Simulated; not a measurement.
## Ligand exchange: C2H3ClGe + CH2ClF → C2H3FGe + CH2Cl2

Species: C2H3ClGe `C#[C][GeH2][Cl]`, singlet; CH2ClF (chlorofluoromethane) `FCCl`, singlet; C2H3FGe `C#[C][GeH2][F]`, singlet; CH2Cl2 (dichloromethane) `ClCCl`, singlet. The partners trade Cl for F: Ge–Cl and C–F bonds give way to Ge–F and C–Cl.

Shapes, held fixed at every level: PBE0-D4/def2-TZVP. Programs: an electronic-structure code. The zero-point and thermal change to 298 K, harmonic and unscaled (PBE0-D4/def2-TZVP), is -2.1 kJ/mol.

| level | kind | ΔH(298 K) (kJ/mol) | less CCSD(T)/def2-TZVPP | core time (sum over the molecules) |
| --- | --- | --- | --- | --- |
| r2SCAN-D4/def2-TZVPP | meta-GGA | +7.3 | +3.7 | 27 s |
| B3LYP-D4/def2-TZVPP | global hybrid | +6.1 | +2.5 | 21 s |
| BHLYP-D4/def2-TZVPP | global hybrid | +9.5 | +5.9 | 17 s |
| r2SCAN0-D4/def2-TZVPP | global hybrid | +9.5 | +5.9 | 27 s |
| wB97X-V/def2-TZVPP | range-separated hybrid | +5.7 | +2.1 | 39 s |
| MP2/def2-TZVPP | perturbation theory | -0.8 | -4.4 | – |
| CCSD(T)/def2-TZVPP | coupled cluster or CI | +3.6 | 0.0 | 3.5 min |

The highest level, CCSD(T)/def2-TZVPP, gives ΔH(298 K) = +3.6 kJ/mol; the levels span -0.8 to +9.5. That is about zero within the method's error. They disagree on the sign: 6 of 7 are positive. The column of differences is taken from that level and isn't an error. No measured value is set beside it here. Relativity is left out for Ge. Outer-core shells of Ge are correlated in most correlated rows, in sets that cover them unevenly. Core time is wall time times threads, on shared x86 and Arm servers, and rough.

Timing: 28 timed runs behind this (inputs of 5 to 7 atoms) took 0.6 to 82 s of wall time each (median 2.9 s), on 2 to 4 threads of Arm Neoverse N1 or Arm Neoverse V2 (where recorded). Among them: BHLYP-D4/def2-TZVPP single point (4 runs), 0.6 to 2.5 s each; PBE0-D4/def2-TZVP vibrational analysis (4 runs), 9.5 to 82 s each. This isn't a like-for-like benchmark. Some hosts were shared, so the times are rough. The program was a development build.
